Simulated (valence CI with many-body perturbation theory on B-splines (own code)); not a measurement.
## Cm LXIV: electric-dipole lines

Method: configuration interaction combined with many-body perturbation theory (CI+MBPT): five valence electrons over a frozen Dirac-Fock core [Ar] 3d10, a basis of 11 s, 11 p, 10 d, 8 f, 5 g, 2 h functions for each j, with the one-electron correlation potential Σ1, the two-electron term Σ2, the three-electron term Σ3, Breit, model QED; selected CI, second order for the rest, scaled by the run's own slope (own B-spline code, finite nucleus).

The last digits are not significant, and no measured levels were compared; by estimate large intervals hold to a few tenths of a per cent, small ones and those within an open d or f shell to about a per cent. Among the levels kept, up to 2000 cm⁻¹ of a level comes from second order outside the variational space, and about a tenth of that is noise between levels of different J, which matters for small intervals.

Lines 51 to 100 of 533 in falling wavelength, among levels below 10301 × 10³ cm⁻¹, chosen from the strongest by gf and those to the six lowest levels. Wavelengths and rates use the calculated energies. Electric multipoles are in the length gauge, E1 and E2 with the static RPA response of the core. Weak lines are less certain than strong ones. Lines between different terms over intervals too small for the method are left out, as are lines whose strength nearly cancels. The highest levels of a list are the least certain.

Levels are named by their leading jj configuration (3d3/2^4 stands for four electrons in 3d with j = 3/2), which in mixed levels can hold well under half, so a name can repeat and another be missing. Letters in brackets count levels of one name in rising energy.

```csv
λ vac (Å),Upper,Lower,A (s⁻¹),S (a.u.)
72.20,(4s 4p1/2^2 4p3/2 4f7/2) J=7/2 [a],(4s^2 4p1/2 4p3/2 4f5/2) J=9/2,3.53e+10,5.24e-02
72.07,(4s 4p1/2^2 4p3/2 4f7/2) J=5/2 [b],(4s^2 4p1/2 4p3/2 4f7/2) J=5/2 [b],4.55e+10,5.04e-02
71.34,(4s 4p1/2^2 4p3/2 4f7/2) J=7/2 [b],(4s^2 4p1/2 4p3/2 4f7/2) J=9/2 [b],5.21e+10,7.46e-02
71.09,(4s 4p1/2 4p3/2^2 4d5/2) J=7/2 [b],(4s^2 4p3/2^2 4d5/2) J=7/2,3.11e+10,4.42e-02
70.94,(4s 4p1/2^2 4p3/2 4d5/2) J=5/2 [b],(4s^2 4p1/2 4p3/2 4d5/2) J=7/2 [b],7.39e+10,7.81e-02
70.94,(4s 4p1/2^2 4p3/2 4f7/2) J=7/2 [b],(4s^2 4p1/2 4p3/2 4f7/2) J=7/2 [c],3.18e+10,4.49e-02
70.59,(4s 4p1/2 4p3/2^2 4d5/2) J=5/2 [b],(4s^2 4p3/2^2 4d5/2) J=7/2,3.07e+10,3.19e-02
70.47,(4s 4p1/2^2 4p3/2 4f7/2) J=9/2 [b],(4s^2 4p1/2 4p3/2 4f7/2) J=11/2,7.39e+10,1.28e-01
70.14,(4s 4p1/2^2 4d3/2 4d5/2) J=5/2 [b],(4s^2 4p1/2 4d3/2 4d5/2) J=7/2,3.74e+10,3.82e-02
69.70,(4s 4p1/2^2 4p3/2 4f5/2) J=7/2 [b],(4s^2 4p1/2 4p3/2 4f5/2) J=9/2,3.66e+10,4.89e-02
69.61,(4s 4p1/2^2 4p3/2 4f7/2) J=7/2 [b],(4s^2 4p1/2 4p3/2 4f7/2) J=5/2 [a],2.30e+10,3.06e-02
69.48,(4s 4p1/2^2 4p3/2^2) J=3/2,(4s^2 4p1/2 4p3/2^2) J=5/2,8.50e+10,5.63e-02
69.47,(4p1/2^2 4p3/2^3) J=3/2,(4s 4p1/2 4p3/2^3) J=5/2,9.01e+10,5.97e-02
69.22,(4s 4p1/2^2 4p3/2 4f5/2) J=5/2 [b],(4s^2 4p1/2 4p3/2 4f5/2) J=7/2 [b],3.53e+10,3.47e-02
69.20,(4s 4p1/2 4p3/2^3) J=3/2 [b],(4s^2 4p3/2^3) J=3/2,4.71e+10,3.08e-02
68.64,(4s 4p1/2^2 4p3/2 4d5/2) J=7/2 [b],(4s^2 4p1/2 4p3/2 4d5/2) J=9/2,5.68e+10,7.25e-02
68.55,(4s 4p1/2 4p3/2^2 4d5/2) J=7/2 [c],(4s^2 4p3/2^2 4d5/2) J=9/2,5.89e+10,7.49e-02
68.39,(4s 4p1/2^2 4p3/2 4d3/2) J=5/2 [b],(4s^2 4p1/2 4p3/2 4d3/2) J=7/2,8.15e+10,7.71e-02
68.22,(4s 4p1/2^2 4p3/2 4d3/2) J=3/2 [b],(4s^2 4p1/2 4p3/2 4d3/2) J=5/2 [a],4.48e+10,2.81e-02
68.12,(4s 4p1/2^2 4p3/2 4f7/2) J=9/2 [b],(4s^2 4p1/2 4p3/2 4f7/2) J=9/2 [a],2.51e+10,3.92e-02
67.79,(4s 4p1/2 4p3/2^2 4d5/2) J=9/2 [c],(4s^2 4p3/2^2 4d5/2) J=9/2,4.89e+10,7.51e-02
67.34,(4s 4p1/2^2 4p3/2^2) J=1/2,(4s^2 4p1/2 4p3/2^2) J=3/2,4.19e+08,1.26e-04
66.79,(4s 4p1/2 4p3/2^2 4d3/2) J=5/2 [e],(4s^2 4p3/2^2 4d3/2) J=7/2,6.85e+10,6.04e-02
66.65,(4s 4p1/2^2 4p3/2^2) J=3/2,(4s^2 4p1/2 4p3/2^2) J=3/2,2.81e+10,1.64e-02
65.46,(4s 4p1/2^2 4p3/2 4d5/2) J=7/2 [b],(4s^2 4p1/2 4p3/2 4d5/2) J=7/2 [a],2.62e+10,2.90e-02
65.41,(4s 4p1/2 4p3/2^2 4d3/2) J=3/2 [f],(4s^2 4p3/2^2 4d3/2) J=5/2,4.84e+10,2.67e-02
57.05,(4s^2 4p1/2 4p3/2 4d3/2) J=3/2 [a],(4s^2 4p1/2 4p3/2^2) J=1/2,1.15e+10,4.22e-03
57.04,(4s^2 4p1/2 4p3/2 4d3/2) J=1/2 [a],(4s^2 4p1/2 4p3/2^2) J=1/2,1.08e+10,1.99e-03
54.84,(4s^2 4p1/2 4p3/2 4d3/2) J=5/2 [a],(4s^2 4p1/2 4p3/2^2) J=5/2,2.76e+10,1.35e-02
54.52,(4s^2 4p1/2 4p3/2 4d3/2) J=3/2 [a],(4s^2 4p1/2 4p3/2^2) J=5/2,3.01e+10,9.63e-03
53.09,(4s^2 4p1/2 4d3/2 4f7/2) J=11/2,(4s^2 4p1/2 4p3/2 4f7/2) J=11/2,3.94e+10,3.49e-02
52.94,(4s^2 4p1/2 4p3/2 4d3/2) J=7/2,(4s^2 4p1/2 4p3/2^2) J=5/2,7.13e+09,4.18e-03
52.77,(4s^2 4p1/2 4p3/2 4d3/2) J=3/2 [a],(4s^2 4p1/2 4p3/2^2) J=3/2,1.72e+10,4.98e-03
52.76,(4s^2 4p1/2 4p3/2 4d3/2) J=1/2 [a],(4s^2 4p1/2 4p3/2^2) J=3/2,2.06e+10,2.99e-03
52.68,(4s^2 4p1/2^2 4d3/2) J=3/2,(4s^2 4p1/2^2 4p3/2) J=3/2,4.99e+10,1.44e-02
52.06,(4s 4p1/2^2 4d3/2 4d5/2) J=7/2 [b],(4s 4p1/2^2 4p3/2 4d5/2) J=7/2 [a],4.00e+10,2.23e-02
51.86,(4s^2 4p1/2 4d3/2 4d5/2) J=9/2,(4s^2 4p1/2 4p3/2 4d5/2) J=9/2,4.97e+10,3.42e-02
50.53,(4s^2 4p1/2 4d3/2 4f5/2) J=9/2,(4s^2 4p1/2 4d3/2 4d5/2) J=9/2,4.25e+10,2.70e-02
49.81,(4s^2 4p1/2 4p3/2 4d3/2) J=3/2 [b],(4s^2 4p1/2 4p3/2^2) J=1/2,7.37e+09,1.80e-03
49.59,(4s^2 4p1/2 4p3/2 4d3/2) J=1/2 [b],(4s^2 4p1/2 4p3/2^2) J=1/2,2.05e+09,2.47e-04
49.27,(4s 4p1/2^2 4d3/2 4d5/2) J=9/2,(4s 4p1/2^2 4p3/2 4d5/2) J=9/2,6.92e+10,4.09e-02
48.49,(4s^2 4p1/2 4p3/2 4d3/2) J=5/2 [b],(4s^2 4p1/2 4p3/2^2) J=5/2,6.41e+09,2.17e-03
48.30,(4s^2 4p1/2^2 4f5/2) J=5/2,(4s^2 4p1/2^2 4d5/2) J=5/2,2.00e+10,6.67e-03
47.87,(4s^2 4p1/2 4p3/2 4d3/2) J=3/2 [b],(4s^2 4p1/2 4p3/2^2) J=5/2,5.86e+09,1.27e-03
47.10,(4s^2 4p1/2 4p3/2 4d3/2) J=5/2 [b],(4s^2 4p1/2 4p3/2^2) J=3/2,3.38e+09,1.05e-03
46.51,(4s^2 4p1/2 4p3/2 4d3/2) J=3/2 [b],(4s^2 4p1/2 4p3/2^2) J=3/2,2.04e+09,4.05e-04
46.32,(4s^2 4p1/2 4p3/2 4d3/2) J=1/2 [b],(4s^2 4p1/2 4p3/2^2) J=3/2,3.99e+10,3.92e-03
45.59,(4s^2 4p1/2 4p3/2 4f7/2) J=5/2 [a],(4s^2 4p1/2 4p3/2 4d5/2) J=5/2 [b],6.71e+10,1.88e-02
45.40,(4s 4p1/2^2 4p3/2 4f7/2) J=7/2 [b],(4s 4p1/2^2 4p3/2 4d5/2) J=5/2 [b],1.06e+11,3.93e-02
45.23,(4s^2 4p1/2 4p3/2 4f7/2) J=9/2 [b],(4s^2 4p1/2 4p3/2 4d5/2) J=7/2 [b],9.46e+10,4.32e-02
```

Time and hardware: a run of the calculation behind this needed 5.5 min of wall time on one thread of Arm Neoverse V1. The host was shared with other jobs.
